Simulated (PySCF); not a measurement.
Two species compared at the same levels of theory.

First species: C₇H₉Cl.
InChI=1S/C7H9Cl/c1-4-6(2)7(3)5-8/h4-5H,1-2H2,3H3/b7-5-

Second species: C5H7N3.
SMILES: `c1cnn(C2CC2)n1`

Levels: CAM-B3LYP/def2-SVPD for dipole moment, HOMO energy, LUMO energy, HOMO–LUMO gap, static isotropic polarisability and electronic spatial extent ⟨r²⟩ about the centre of nuclear charge; TDDFT CAM-B3LYP/def2-SVPD for lowest singlet excitation; TDA CAM-B3LYP/def2-SVPD for lowest triplet excitation (Tamm–Dancoff); GFN2-xTB for rotational constant A and rotational constant C. Geometries: GFN2-xTB. Each species is one conformer at its optimised geometry, gas phase, non-relativistic unless stated; the electronic structure was computed with PySCF and density fitting.

Dipoles, sizes and rotational constants follow the conformer. The torsions of the flexible species, by atom-mapped SMILES:
- `[CH2:1]=[CH:2][C:3](=[CH2:4])/[C:5]([CH3:6])=[CH:7]\[Cl:8]`: C1–C2–C3–C4 -179°, C2–C3–C5–C6 94°
- `[cH:1]1[cH:2][n:3][n:4]([CH:5]2[CH2:6][CH2:7]2)[n:8]1`: N3–N4–C5–C6 145°

```
                                                         property   column X    column Y
                                                    dipole moment     0.62 D      1.83 D
                                                      HOMO energy   -8.51 eV    -8.12 eV
                                                      LUMO energy    0.99 eV     0.12 eV
                                                    HOMO–LUMO gap    9.50 eV     8.24 eV
                                        lowest singlet excitation    6.31 eV     5.50 eV
                         lowest triplet excitation (Tamm–Dancoff)    4.78 eV     3.24 eV
                                  static isotropic polarisability    74.6 au     99.1 au
electronic spatial extent ⟨r²⟩ about the centre of nuclear charge  885 bohr²  1187 bohr²
                                            rotational constant A  6.258 GHz   1.931 GHz
                                            rotational constant C  1.402 GHz   1.202 GHz
```

Problem. Which column belongs to which species?

Solution. Column X is the second species and column Y the first. The first has 17 atoms and 68 electrons, the second 15 and 58.

Problem. How does each property change from the first species to the second?

Solution. dipole moment -1.21 D; HOMO energy -0.39 eV; LUMO energy +0.87 eV; HOMO–LUMO gap +1.26 eV; lowest singlet excitation +0.81 eV; lowest triplet excitation (Tamm–Dancoff) +1.54 eV; static isotropic polarisability -24.5 au; electronic spatial extent ⟨r²⟩ about the centre of nuclear charge -302 bohr²; rotational constant A +4.327 GHz; rotational constant C +0.200 GHz.

On the first: The vertical singlet–triplet gap S1 − T1 is 2.26 eV (TDDFT singlet less Tamm–Dancoff triplet; S1: HOMO−1→LUMO, weight 0.83; T1: HOMO→LUMO, weight 0.90). No computed singlet falls in the visible range (750 to 380 nm, 1.65 to 3.26 eV); S1 lies 2.24 eV above its blue end.

On the second: In wavenumbers S1 is 50900 cm⁻¹ (1 eV = 8065.54 cm⁻¹).

Of two timed runs behind this (TDDFT CAM-B3LYP/def2-SVPD; inputs of 15 to 17 atoms), the shorter needed 53 s of wall time and the longer 2.2 min, on one thread of Arm Neoverse V2 (where recorded). Some hosts were shared with other jobs, which can slow a run.
